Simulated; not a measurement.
Compare A (`C[C](=O)[GaH2]`) with its isomer B (`C=C[O][GaH2]`).

Program: an electronic-structure code. Geometries: PBE0-D4/def2-TZVP. ΔE: electronic, gas phase. CCSD(T)/CBS adds triple-zeta CCSD(T) − MP2 to the extrapolated MP2 energy (def2 sets, frozen cores). DFT in def2-TZVPP. B3LYP here is the variant with VWN-RPA as its local correlation; programs differ in this. For Ga outer-core shells are correlated without core-valence functions, which leaves a few kJ/mol of doubt a bond. Scalar relativity is left out up to krypton. One conformer a species, not always the lowest.

A:

```xyz
9

C    -0.891    0.829   -0.818
C    -0.131   -0.333   -0.273
O    -0.215   -1.451   -0.751
Ga    1.161   -0.634    1.217
H    -0.187    1.615   -1.109
H    -1.503    0.535   -1.673
H    -1.520    1.249   -0.028
H     2.687   -0.623    0.869
H     0.597   -1.187    2.567
```

B:

```xyz
9

C    -0.4483   -0.2929   -1.4174
C    -1.0428    0.1258   -0.3042
O    -0.4519    0.7135    0.7475
Ga    1.1296    0.2240    1.4608
H     0.6200   -0.1900   -1.5751
H    -1.0362   -0.7427   -2.2057
H    -2.1224    0.0349   -0.1859
H     1.6330    1.2609    2.5024
H     1.7190   -1.1335    0.9776
```

Problem. Which isomer does CCSD(T)/CBS put lower? Give the gap. (Best estimate.)

Solution. The program gave: B, by 50.3 kJ/mol.

Problem. Give E(B) − E(A) in kJ/mol with PBE0-D4, BLYP-D4, B2PLYP, CCSD(T)/def2-TZVPP, B3LYP, LDA (SPW92), MP2/def2-TZVPP. (An estimate is asked.)

Solution. Computed: PBE0-D4 -43.2, BLYP-D4 -42.5, B2PLYP -49.2, CCSD(T)/def2-TZVPP -50.5, B3LYP -47.0, LDA (SPW92) -45.9, MP2/def2-TZVPP -52.9. None reverses the order clearly.

Problem. Does the order hold for the free energy at 298.15 K (harmonic terms from PBE0-D4)? (An estimate is asked.)

Solution. The calculation gave: Yes: G(B) − G(A) = -44.6 kJ/mol, for one conformer each.

Largest T1 diagnostic: 0.017.

From r2SCAN to r2SCAN0 (25 % exact exchange), in def2-TZVPP and without D4, E(B) − E(A) moves by −5.2 kJ/mol. At CCSD(T), def2-SVP lies +6.8 kJ/mol from the extrapolated value and def2-TZVPP −0.1 kJ/mol.

Wall-clock times of runs on species here (9 atoms): BLYP-D4/def2-TZVPP single point (2 runs), 2.3 to 2.5 s each; PBE0-D4/def2-TZVPP single point (2 runs), 3.2 to 3.8 s each; CCSD(T)/def2-SVP single point (2 runs), 6 to 8 s each; PBE0-D4/def2-TZVP relaxation (2 runs), 46 s to 1.7 min each; CCSD(T)/def2-TZVPP single point (2 runs), 1.9 to 2.5 min each; PBE0-D4/def2-TZVP vibrational analysis (2 runs), 2.3 to 2.6 min each. They ran on 2 threads of Arm Neoverse V2. The hosts were shared, so the times are rough. The program was a development build.
